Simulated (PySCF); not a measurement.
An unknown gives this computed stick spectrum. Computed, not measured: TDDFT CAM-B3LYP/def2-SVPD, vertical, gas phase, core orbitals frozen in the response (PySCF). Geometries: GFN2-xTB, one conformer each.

| state | E (eV) | λ (nm) | f |
| --- | --- | --- | --- |
| S1 | 3.58 | 346.4 | 0.0010 |
| S2 | 3.68 | 336.9 | 0.0003 |
| S3 | 4.22 | 293.8 | 0.102 |
| S4 | 4.71 | 263.4 | 0.0031 |
| S5 | 5.11 | 242.8 | 0.028 |
| S6 | 5.87 | 211.1 | 0.071 |
| S7 | 6.03 | 205.6 | 0.077 |
| S8 | 6.19 | 200.4 | 0.0075 |

Triplets computed (Tamm–Dancoff): 3.07, 3.10, 3.34 eV.

Question: Which candidate is it?
A. `COC(=O)[C@H](C)O`
B. `C/C(=C\C=C)S[SiH2]Cl`
C. `[SiH2](C#CC#CC=O)S`
D. `C=C/C(C)=C(/Cl)S[SiH3]`
E. `C#CCS[Si@H](Cl)CC`

Answer: C. Its S1, at 3.58 eV, is the lowest among the candidates; the nearest of the others has S1 at 4.78 eV. S1 is HOMO-1→LUMO (70%), HOMO→LUMO (19%). Löwdin shares by element: HOMO sulfur 60%, carbon 22% or more (atoms not listed hold the other 18%); LUMO carbon 47% or more, oxygen 18% (atoms not listed hold the other 34%). At the same level the other candidates give, for their lowest levels:
- `C=C/C(C)=C(/Cl)S[SiH3]`: 4.78 eV (f 0.552); 4.85 eV (f 0.001); 5.60 eV (f 0.017); 5.93 eV (f 0.012); 6.33 eV (f 0.000); T1 2.86 eV; HOMO -7.33, LUMO -0.07 eV
- `COC(=O)[C@H](C)O`: 6.15 eV (f 0.003); 7.16 eV (f 0.031); 7.69 eV (f 0.012); 8.13 eV (f 0.016); 8.35 eV (f 0.125); T1 5.64 eV; HOMO -9.54, LUMO 1.01 eV
- `C#CCS[Si@H](Cl)CC`: 5.43 eV (f 0.002); 6.28 eV (f 0.006); 6.31 eV (f 0.036); 6.63 eV (f 0.025); 6.69 eV (f 0.010); T1 4.90 eV; HOMO -8.46, LUMO 0.69 eV
- `C=C/C=C(\C)S[SiH2]Cl`: 5.10 eV (f 0.483); 5.47 eV (f 0.028); 5.76 eV (f 0.356); 6.19 eV (f 0.005); 6.23 eV (f 0.023); T1 3.02 eV; HOMO -7.72, LUMO -0.10 eV

Conformer computed: `[O:1]=[CH:2][C:3]#[C:4][C:5]#[C:6][SiH2:7][SH:8]`: H–S8–Si7–C6 -60°.

Cost: 5 timed runs behind this (TDDFT CAM-B3LYP/def2-SVPD; inputs of 12 to 17 atoms) needed 39 s to 2.5 min of wall time each (median 1.8 min), on one thread of various Arm Neoverse and Intel Xeon processors. The hosts were shared, so the times are rough.
